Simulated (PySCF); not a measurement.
Ranking problems on computed properties.

Species are written as SMILES; each is one conformer at its optimised geometry, gas phase, non-relativistic unless stated. Electronic properties by PySCF.

The conformers computed, where there is a choice (atom-mapped SMILES and torsion angles):
- `[CH:1]#[C:2][CH2:3][Si@@H:4]1[CH2:5][C@H:6]([C:7]#[N:8])[C@@H:9]1[CH3:10]`: C2–C3–Si4–C5 164°
- `[CH2:1]=[C:2]([CH3:3])[SiH2:4][P:5]([SiH3:6])[SiH2:7][C:8]#[N:9]`: C1–C2–Si4–P5 106°, C2–Si4–P5–Si6 -167°, Si4–P5–Si7–C8 -46°
- `[CH2:1]=[CH:2][CH2:3]/[CH:4]=[CH:5]/[C:6]([C:7]#[N:8])=[CH:9]\[SiH3:10]`: C1–C2–C3–C4 -123°, C2–C3–C4–C5 117°, C4–C5–C6–C7 2°
- `[CH2:1]=[CH:2][CH2:3][CH2:4][c:5]1[cH:6][n:7][o:8][c:9]1[SiH3:10]`: C1–C2–C3–C4 116°, C2–C3–C4–C5 -63°, C3–C4–C5–C6 -83°
- `[cH:1]1[cH:2][c:3]([C@H:4]2[CH2:5][CH2:6][SiH2:7]2)[cH:8][cH:9][n:10]1`: C2–C3–C4–C5 140°
- `[CH2:1]=[C:2]1[CH:3]=[CH:4]/[C:5]1=[C:6](/[CH3:7])[C:8]([F:9])([F:10])[F:11]`: C5–C6–C8–F9 121°
- `[CH3:1][O:2][C:3](=[O:4])[c:5]1[o:6][c:7]([SiH3:8])[cH:9][p:10]1`: C1–O2–C3–O4 -1°, O2–C3–C5–O6 180°

The conformers of `C=C([SiH2]OC(C)=S)C(=O)O`, `N#CCC1=C[SiH2][C@H]2C[C@@H]1C2`, `CCO[Si@@H](O)O[C@@H]1C[C@@H]1F`, `C=C(OC=O)[SiH2]OC(C)=S` and `CCC(=O)OC[Si@@H](F)OC` aren't listed.

**Question.** Rank by smallest rotational constant, highest first (GFN2-xTB).
A. `c1cc([C@H]2CC[SiH2]2)ccn1`
B. `C=CC/C=C/C(C#N)=C\[SiH3]`
C. `C=C(C)[SiH2]P([SiH3])[SiH2]C#N`
D. `C#CC[Si@@H]1C[C@H](C#N)[C@@H]1C`
E. `C=CCCc1cnoc1[SiH3]`

**Answer.** E (0.758 GHz), A (0.661 GHz), D (0.576 GHz), C (0.504 GHz), B (0.422 GHz).

**Question.** Rank by HOMO–LUMO gap, highest first (PBE0/pcSseg-1 at GFN2-xTB geometries).
A. `C=C([SiH2]OC(C)=S)C(=O)O`
B. `N#CCC1=C[SiH2][C@H]2C[C@@H]1C2`
C. `c1cc(ccn1)[C@@H]1[SiH2]CC1`
D. `C=CC/C=C/C(C#N)=C\[SiH3]`
E. `C=C1C=C/C1=C(/C)C(F)(F)F`

**Answer.** B (6.95 eV), C (6.54 eV), E (5.72 eV), D (5.15 eV), A (4.79 eV).

**Question.** Rank by HOMO energy, highest first (PBE0/pcSseg-1 at GFN2-xTB geometries).
A. `c1cc([C@H]2CC[SiH2]2)ccn1`
B. `C#CC[Si@@H]1C[C@H](C#N)[C@@H]1C`
C. `C=C(OC=O)[SiH2]OC(C)=S`
D. `CCO[Si@@H](O)O[C@@H]1C[C@@H]1F`
E. `C=CCCc1cnoc1[SiH3]`
F. `[Si@@H](OC)(F)COC(CC)=O`

**Answer.** C (-6.25 eV), A (-7.15 eV), E (-7.36 eV), D (-7.52 eV), B (-7.69 eV), F (-7.97 eV).

**Question.** By how much do the two ends of that ranking differ?

**Answer.** By 1.72 eV, between `C=C(OC=O)[SiH2]OC(C)=S` and `CCC(=O)OC[Si@@H](F)OC`.

**Question.** Rank by dipole moment, lowest first (PBE0/pcSseg-1 at GFN2-xTB geometries).
A. `FC(F)(F)/C(C)=C1/C(=C)C=C1`
B. `C=CC/C=C/C(C#N)=C\[SiH3]`
C. `c1cc([C@H]2CC[SiH2]2)ccn1`
D. `C#CC[Si@H]1[C@@H](C)[C@H](C1)C#N`
E. `COC(=O)c1oc([SiH3])cp1`

**Answer.** E (1.78 D), A (2.70 D), C (3.25 D), B (3.59 D), D (3.86 D).

**Question.** Give the two extremes of that set in atomic units.

**Answer.** `COC(=O)c1oc([SiH3])cp1`: 0.70 au; `C#CC[Si@@H]1C[C@H](C#N)[C@@H]1C`: 1.52 au.

Timing: 12 timed runs behind this (PBE0/pcSseg-1 NMR shielding; inputs of 17 to 21 atoms) took 48 s to 1.9 min of wall time each (median 92 s), on one thread of various Arm Neoverse processors (where recorded). Some hosts were shared with other jobs, which can slow a run.
